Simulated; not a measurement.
All-electron atom: a nucleus of charge 91.3 with 90 electrons in [Rn] 5f4.

Calculated with a radial shooting solver on a logarithmic mesh with Libxc functionals: Dirac Kohn-Sham, LDA (Slater exchange, Perdew-Wang correlation), spin-unpolarised, spherical densities, finite nucleus; open shells fill j = l - 1/2 first; Fermi nuclear charge, rms radius 5.8571 fm.

Energy parts (eV):
total: -748412.94
kinetic: 911163.49
electron-nucleus: -1926830.47
Hartree: 279715.83
exchange-correlation: -12461.80

Orbitals (lengths in bohr, moments of r in powers of bohr; <r^-3> diverges for s and p1/2; r(max) is where P^2 peaks):
orbital  occ.  eigenvalue (eV)  <r^-3>    r(max)       <r^4>
1s1/2       2        -113440.5       -  0.008250   2.049e-07
2s1/2       2        -21128.98       -   0.04917  0.00002790
2p1/2       2        -20396.40       -   0.03512  0.00001595
2p3/2       4        -16715.75   34340   0.04397  0.00002974
3s1/2       2        -5319.064       -    0.1387   0.0009933
3p1/2       2        -4980.251       -    0.1284   0.0008415
3p3/2       4        -4134.143    8486    0.1460    0.001325
3d3/2       4        -3585.629    1510    0.1123   0.0008405
3d5/2       6        -3413.045    1167    0.1170   0.0009578
4s1/2       2        -1347.286       -    0.3089     0.02029
4p1/2       2        -1194.069       -    0.3047     0.02066
4p3/2       4        -974.1250    2227    0.3391     0.03132
4d3/2       4        -726.7584   371.1    0.3269     0.03306
4d5/2       6        -686.1936   279.1    0.3368     0.03712
4f5/2       6        -360.9462   68.42    0.2868     0.04037
4f7/2       8        -350.4559   64.09    0.2912     0.04272
5s1/2       2        -298.0741       -    0.6433      0.3729
5p1/2       2        -238.7328       -    0.6622      0.4509
5p3/2       4        -187.0733   520.4    0.7349      0.6948
5d3/2       4         -99.9423   70.58    0.7980       1.228
5d5/2       6         -92.3711   52.24    0.8224       1.403
6s1/2       2         -49.1265       -     1.386       9.818
6p1/2       2         -32.5938       -     1.523       16.86
6p3/2       4         -24.7789   74.68     1.733       29.89
5f5/2       4          -6.0258   4.238     1.120       54.53
5f7/2       0          -5.4285   3.714     1.148       74.30

The highest occupied level is 5f5/2 at -6.026 eV. Summed over all electrons, <r^2> = 66.16 bohr^2, which gives a Langevin (diamagnetic) susceptibility term of -52.4 x 10^-6 cm^3/mol.

The run behind this took 0.27 s of wall time on one thread (processor not recorded).
